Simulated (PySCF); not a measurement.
Isomers of C8H14N2, mass 138.116 u with the commonest isotopes. Computed with PBE0/pcSseg-1 in PySCF (dipole) on a GFN2-xTB geometry, gas phase. One conformer each, none proved a minimum here; rigid rotors.

**Question.** Order these by rotational constant A, largest first.
A. `[CH3:1][CH2:2][C@@H:3]1[CH:4]=[N:5][N:6]([CH:7]2[CH2:8][CH2:9]2)[CH2:10]1` with C1–C2–C3–C4 -72°, N5–N6–C7–C8 -10°, C2–C3–C4–N5 -113°, C4–N5–N6–C7 -154°, N6–C7–C8–C9 111°, N5–N6–C10–C3 13°
B. `[CH2:1]=[CH:2][C:3]1=[N:4][N:5]([CH:6]([CH3:7])[CH3:8])[CH2:9][CH2:10]1` with C1–C2–C3–N4 -179°, N4–N5–C6–C7 -66°
C. `[CH2:1]=[CH:2][C@@H:3]1[CH2:4][N:5]([CH3:6])[N:7]=[C:8]1[CH2:9][CH3:10]` with C1–C2–C3–C4 -137°, N7–C8–C9–C10 106°, C2–C3–C4–N5 -104°, C3–C4–N5–C6 -152°, C4–N5–N7–C8 12°, C2–C3–C8–N7 112°
D. `[H]/[N:1]=[CH:2]\[C@@H:3]1[CH2:4][CH:5]=[C:6]([CH2:7][NH2:8])[CH2:9][CH2:10]1` with N1–C2–C3–C4 -132°, C5–C6–C7–N8 -119°, C6–C7–N8–H 64° and -177°, C2–C3–C4–C5 -75°, C3–C4–C5–C6 -19°, C5–C6–C9–C10 -14°, C6–C9–C10–C3 44°
E. `[CH2:1]=[CH:2][CH2:3][N:4](/[N:5]=[CH:6]\[CH3:7])[CH:8]1[CH2:9][CH2:10]1` with C1–C2–C3–N4 -121°, C2–C3–N4–N5 -92°, C3–N4–N5–C6 163°, C3–N4–C8–C9 63°
F. `[CH2:1]=[CH:2][CH2:3][N:4]1[CH2:5][CH2:6][CH2:7][N:8]1[CH:9]=[CH2:10]` with C1–C2–C3–N4 138°, C2–C3–N4–C5 -71°, C7–N8–C9–C10 -26°, C3–N4–C5–C6 -86°, N4–C5–C6–C7 -32°, C5–C6–C7–N8 18°, C6–C7–N8–C9 -143°

**Answer.** A (4327 MHz), B (2799 MHz), F (2529 MHz), D (2182 MHz), E (1855 MHz), C (1667 MHz).

**Question.** Order these by dipole moment, smallest first.
A. `[H]/[N:1]=[CH:2]\[C@@H:3]1[CH2:4][CH:5]=[C:6]([CH2:7][NH2:8])[CH2:9][CH2:10]1` with N1–C2–C3–C4 -132°, C5–C6–C7–N8 -119°, C6–C7–N8–H 64° and -177°, C2–C3–C4–C5 -75°, C3–C4–C5–C6 -19°, C5–C6–C9–C10 -14°, C6–C9–C10–C3 44°
B. `[CH3:1][CH2:2][C@@H:3]1[CH:4]=[N:5][N:6]([CH:7]2[CH2:8][CH2:9]2)[CH2:10]1` with C1–C2–C3–C4 -72°, N5–N6–C7–C8 -10°, C2–C3–C4–N5 -113°, C4–N5–N6–C7 -154°, N6–C7–C8–C9 111°, N5–N6–C10–C3 13°
C. `[CH2:1]=[CH:2][C@@H:3]1[CH2:4][N:5]([CH3:6])[N:7]=[C:8]1[CH2:9][CH3:10]` with C1–C2–C3–C4 -137°, N7–C8–C9–C10 106°, C2–C3–C4–N5 -104°, C3–C4–N5–C6 -152°, C4–N5–N7–C8 12°, C2–C3–C8–N7 112°
D. `[CH2:1]=[CH:2][CH2:3][N:4](/[N:5]=[CH:6]\[CH3:7])[CH:8]1[CH2:9][CH2:10]1` with C1–C2–C3–N4 -121°, C2–C3–N4–N5 -92°, C3–N4–N5–C6 163°, C3–N4–C8–C9 63°
E. `[CH3:1][c:2]1[cH:3][n:4][n:5]([CH3:6])[c:7]1[CH:8]([CH3:9])[CH3:10]` with N5–C7–C8–C9 -105°
F. `[CH2:1]=[CH:2][C:3]1=[N:4][N:5]([CH:6]([CH3:7])[CH3:8])[CH2:9][CH2:10]1` with C1–C2–C3–N4 -179°, N4–N5–C6–C7 -66°

**Answer.** C (1.73 D), D (1.93 D), B (2.05 D), F (2.27 D), E (2.65 D), A (2.83 D).

**Question.** Order these by radius of gyration √(Σ m r²/M), smallest first.
A. `[CH3:1][CH2:2][C@@H:3]1[CH:4]=[N:5][N:6]([CH:7]2[CH2:8][CH2:9]2)[CH2:10]1` with C1–C2–C3–C4 -72°, N5–N6–C7–C8 -10°, C2–C3–C4–N5 -113°, C4–N5–N6–C7 -154°, N6–C7–C8–C9 111°, N5–N6–C10–C3 13°
B. `[CH2:1]=[CH:2][C:3]1=[N:4][N:5]([CH:6]([CH3:7])[CH3:8])[CH2:9][CH2:10]1` with C1–C2–C3–N4 -179°, N4–N5–C6–C7 -66°
C. `[CH2:1]=[CH:2][C@@H:3]1[CH2:4][N:5]([CH3:6])[N:7]=[C:8]1[CH2:9][CH3:10]` with C1–C2–C3–C4 -137°, N7–C8–C9–C10 106°, C2–C3–C4–N5 -104°, C3–C4–N5–C6 -152°, C4–N5–N7–C8 12°, C2–C3–C8–N7 112°
D. `[CH3:1][c:2]1[cH:3][n:4][n:5]([CH3:6])[c:7]1[CH:8]([CH3:9])[CH3:10]` with N5–C7–C8–C9 -105°

**Answer.** D (2.147 Å), C (2.287 Å), B (2.371 Å), A (2.436 Å).

```
                    SMILES  point group  Ia (u·Å²)  Ib (u·Å²)  Ic (u·Å²)      κ  μa (D)  μb (D)  μc (D)
     C=C[C@@H]1CN(C)N=C1CC           C1     303.21     459.79     681.35  -0.23    0.42    0.98    1.36
        C=CC1=NN(C(C)C)CC1           C1     180.58     651.08     721.82  -0.93    0.92    2.06    0.22
    CC[C@@H]1C=NN(C2CC2)C1           C1     116.79     737.94     784.02  -0.98    0.90    1.72    0.66
          Cc1cnn(C)c1C(C)C           C1     302.34     389.35     581.83   0.07    2.29    1.34    0.12
        C=CCN(/N=C\C)C1CC1           C1     272.50     511.26     682.47  -0.55    0.13    1.65    0.99
            C=CCN1CCCN1C=C           C1     199.85     608.29     731.43  -0.85    1.37    1.77    0.23
[H]/N=C\[C@@H]1CC=C(CN)CC1           C1     231.63     593.64     640.37  -0.91    1.57    2.35    0.19
```

Timing: 7 timed runs behind this (PBE0/pcSseg-1 NMR shielding; inputs of 24 atoms) took 84 s to 3 min of wall time each (median 2.6 min), on one thread of Arm Neoverse N1 (where recorded). Some hosts were shared with other jobs, which can slow a run.
